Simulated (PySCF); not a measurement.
Method: TPSSh-D3(BJ)/def2-TZVP // r2SCAN-D4/def2-SVP (PySCF 2.14.0). All species are isolated molecules in the gas phase. One relaxed conformer stands for a flexible species; it need not be the lowest. 

Reference species: [W(F)6] (neutral, multiplicity 1).

| Item | Value |
|---|---|
| HOMO–LUMO gap | 6.58 eV |
| HOMO | -11.63 eV |

Changed species: [W(F)4(CH3)2] (2 of 6 F replaced by CH3; the reference has 0 of 6 F replaced by CH3).

Task: Give the shifts of the HOMO–LUMO gap and HOMO.

Result: the HOMO–LUMO gap drops by 2.76 eV, to 3.82 eV; the HOMO increases by 3.75 eV, to -7.88 eV.
